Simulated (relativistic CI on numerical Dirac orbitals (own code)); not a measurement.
Pu LXXXIV: sensitivity of the levels to the model

Base calculation: Dirac-Coulomb-Breit CI, KLI orbitals optimised for each configuration, model QED (radiative potential, 1s self-energy scaled to tabulated hydrogen-like ionisation energies), unscaled Slater integrals.

CI space (outside the closed core [Ne]): 3s, 3p, 3d, 4s, 4p, 4d, 4f, 5s, 5p, 5d, 5f, 5g, 6s, 6p, 6d, 7s, 7p. Levels of other configurations are missing.

Variants: (1) valence Slater integrals scaled by 0.9; (2) QED terms removed. Shifts of the energy above 3s ²S1/2, in eV, for the lowest level and the first level of each name with at least 55 % of one term (blank where a level changes its place among those of its configuration and J or its character, or is not in the variant):

| Level | Base | Δ(1) | Δ(2) |
| --- | --- | --- | --- |
| 3s ²S1/2 | 0.00 | 0.00 | 0.00 |
| 3p ²P°1/2 | 237.41 | 0.00 | +11.19 |
| 3p ²P°3/2 | 1439.42 | 0.00 | +10.88 |
| 3d ²D3/2 | 1690.37 | 0.00 | +13.69 |
| 3d ²D5/2 | 1943.98 | 0.00 | +13.13 |
| 4s ²S1/2 | 5912.62 | 0.00 | +8.03 |
| 4p ²P°1/2 | 6009.53 | 0.00 | +12.56 |
| 4p ²P°3/2 | 6501.54 | 0.00 | +12.39 |
| 4d ²D3/2 | 6596.51 | 0.00 | +13.51 |
| 4d ²D5/2 | 6706.05 | 0.00 | +13.28 |
| 4f ²F°5/2 | 6752.85 | 0.00 | +13.55 |
| 4f ²F°7/2 | 6801.34 | 0.00 | +13.42 |
| 5s ²S1/2 | 8523.08 | 0.00 | +10.77 |
| 5p ²P°1/2 | 8571.26 | 0.00 | +13.02 |

At this charge energies of transitions that change n are usually good to better than 1 %, and those within a shell (Δn = 0) to a few per cent.

Ionisation energy from one configuration of each of the two ions, the ground ones as tabulated or assumed: base 12841.5 eV; QED terms removed 12855.1 eV. The NIST ASD value (theoretical) is 12840 ± 190 eV.

Cost: 3 timed runs behind this needed 0.42 to 1.2 s of wall time each, on one thread (processor not recorded).
